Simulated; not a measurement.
Ligand exchange: BOF + C3H8OSn → B(OH)O + C3H7FSn

Species: BOF (fluoro(oxo)borane) `O=BF`, singlet; C3H8OSn `C[CH](C)[Sn][OH]`, singlet; B(OH)O (oxoborinic acid), singlet; C3H7FSn `C[CH](C)[Sn][F]`, singlet. The partners trade F for OH: B–F and Sn–OH bonds give way to B–OH and Sn–F.

Shapes, held fixed at every level: PBE0-D4/def2-TZVP. Flexible molecules stand in one conformer, not always the lowest. Programs: an electronic-structure code. The zero-point and thermal change to 298 K, harmonic and unscaled (PBE0-D4/def2-TZVP), is -0.9 kJ/mol.

```csv
level,kind,ΔH(298 K) (kJ/mol),less CCSD(T)/def2-TZVPP
SPW92/def2-TZVPP,LDA,-37.3,-6.0
BHLYP-D4/def2-TZVPP,global hybrid,-43.9,-12.6
PBE0-D4/def2-TZVPP,global hybrid,-40.4,-9.1
r2SCAN0-D4/def2-TZVPP,global hybrid,-41.5,-10.2
CCSD(T)/def2-SVP,coupled cluster or CI,-39.6,-8.3
CCSD/def2-SVP,coupled cluster or CI,-42.5,-11.2
CCSD/def2-TZVPP,coupled cluster or CI,-34.0,-2.7
CCSD(T)/def2-TZVPP,coupled cluster or CI,-31.3,0.0
```

The highest level, CCSD(T)/def2-TZVPP, gives ΔH(298 K) = -31.3 kJ/mol; the levels span -43.9 to -31.3. The column of differences is taken from that level and isn't an error. No measured value is set beside it here. For atoms past krypton def2 sets carry core potentials with scalar relativity. Outer-core shells of Sn are correlated in most correlated rows, in sets that cover them unevenly.

Cost: 28 timed runs behind this (inputs of 3 to 13 atoms) took 0.4 s to 6.8 min of wall time each (median 2.4 s), on 2 to 8 threads of Arm Neoverse V1 or Arm Neoverse V2 (where recorded). Some hosts were shared with other jobs. The program was a development build.
